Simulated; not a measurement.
Reactions of C4H8BN, SMILES `BCC=C=NC`.

Calculated with an electronic-structure code (gas phase, PBE0-D4/def2-TZVP geometries, no zero-point term in ΔE). CBS: MP2 limit from def2 TZ/QZ plus the TZ coupled-cluster correction, frozen cores. This one scheme is used for every species, atoms too. Double bonds are as drawn, so ΔE can hold a change between cis and trans. No spin–orbit coupling; open shells (•) take unrestricted orbitals. Spin–orbit coupling would lower the free atoms: a little for B, C. Elements past krypton have def2 core potentials. For Se, Sn outer-core shells are correlated without core-valence functions, so the limit isn't a true one: a few kJ/mol of doubt a bond, and 10 to 20 or more in all where bonds break to atoms. Scalar relativity is left out up to krypton. Each species was taken in one conformer, which may not be the lowest.

| reaction | CCSD(T)/CBS(def2) (kcal/mol) |
| --- | --- |
| `BCC=C=NC` + `N=C[SeH]` → `BC/N=C/[SeH]` + `C=C=NC` | 3.6 |
| `BCC=C=NC` + `[F][SnH3]` → `B[CH2][SnH2][F]` + `C=C=NC` | -16.8 |
| `BCC=C=NC` → B• + 4 C• + 8 H• + N• | ? |
| `BCC=C=NC` + HCl → `CN=C=CCl` + `BC` | 8.9 |
| `BCC=C=NC` → `B/C(=C\C)N=C` | -11.2 |
| `BCC=C=NC` + H₂ → `C=C=NC` + `BC` | -15.6 |
| `BCC=C=NC` → `BCC1CC=N1` | ? |

(1) Fill in the missing values. (An estimate is asked.)

Largest T1 diagnostic: 0.014, for B•.

## Answers

(1) Computed: `BCC=C=NC` → B• + 4 C• + 8 H• + N•: +1337.0 kcal/mol; `BCC=C=NC` → `BCC1CC=N1`: -4.2 kcal/mol.

Wall times of runs on species here (2 to 14 atoms): PBE0-D4/def2-TZVP relaxation (12 runs), 0.15 to 70 s each; PBE0-D4/def2-TZVP vibrational analysis (8 runs), 0.15 s to 3.6 min each. They ran on 2 to 4 threads of various Arm Neoverse and Intel Xeon processors (where recorded). Some hosts were shared, so the times are rough. The program was a development build.
